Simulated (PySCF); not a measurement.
Constitutional and geometric isomers with formula C2H2N2. All species are isolated molecules in the gas phase. Strings in code marks are SMILES.

The S1 excitation (TDA) from two functionals at the same geometries (B3LYP-D3(BJ)/def2-TZVP), both in PySCF: PBE-D3(BJ)/def2-TZVP and B3LYP-D3(BJ)/def2-TZVP. B3LYP has the VWN-RPA correlation part, as in Gaussian. Excitations are Tamm–Dancoff values on a coarser integration grid. The basis has no diffuse functions, so Rydberg states are missing or too high.

| species | PBE-D3(BJ)/def2-TZVP (eV) | B3LYP-D3(BJ)/def2-TZVP (eV) |
|---|---|---|
| `N#CN=C` | 3.83 | 4.12 |
| `C(=N)=C=N` | 1.68 | 1.74 |
| `c1(=N\[H])/nc1` | 3.27 | 3.80 |

Over these rows, drawn at random from the members with no instability flagged (it was tested for open shells, ions and some series alone), PBE minus B3LYP-D3(BJ): mean -0.29 eV, from -0.53 eV to -0.06 eV.
